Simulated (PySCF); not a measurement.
InAt⁺: frontier orbitals

r²SCANh at R = 3.416 Å; PySCF, scalar-relativistic core potentials, basis sets In cc-pVDZ-PP with ECP28, At cc-pVDZ-PP with ECP60. State: ²Π (doublet), unpaired electrons π ↑. Only the outer orbitals are listed, counted within each symmetry, core potentials removing the inner ones.

```tsv
spin	orbital	occ.	ε (eV)	on In (%)	main shells (%)
α	8σ	1	-14.86	86	86 In s, 13 At p
α	5π	1	-13.29	1	99 At p
α	9σ	1	-12.18	22	78 At p, 14 In s
α	5π	1	-12.02	1	99 At p
α	6π	0	-7.17	99	99 In p
α	6π	0	-7.11	99	99 In p
α	10σ	0	-6.44	91	91 In p
β	8σ	1	-14.83	89	88 In s, 11 At p
β	9σ	1	-11.85	21	78 At p, 11 In s, 9 In p
β	5π	1	-11.64	1	98 At p
β	5π	0	-10.37	2	98 At p
β	6π	0	-7.13	98	98 In p
β	6π	0	-7.11	98	98 In p
```

Problem. Which are the highest filled and the lowest empty level, where do they sit, and how wide is the gap?

Solution. Highest filled β 5π at -11.64 eV (in %: 98 At p); lowest empty β 5π at -10.37 eV (in %: 98 At p); the gap at r²SCANh is 1.27 eV. Both belong to one degenerate shell, split only by its one-sided filling, so this is no excitation gap.

* bond order (Mayer): 0.41
* ⟨S²⟩: 0.753
* charge on In (Mulliken, basis-dependent): 0.78
* charge on In (Löwdin, basis-dependent): 0.68
* dipole moment (positive dipole points towards At; it is taken about the centre of mass and depends on that origin): -6.23 D

These are scalar-relativistic numbers at best; spin–orbit coupling would shift them, the dissociation energy most. The state is the lowest determinant that a PBE0 search found; another state may lie lower at other levels.
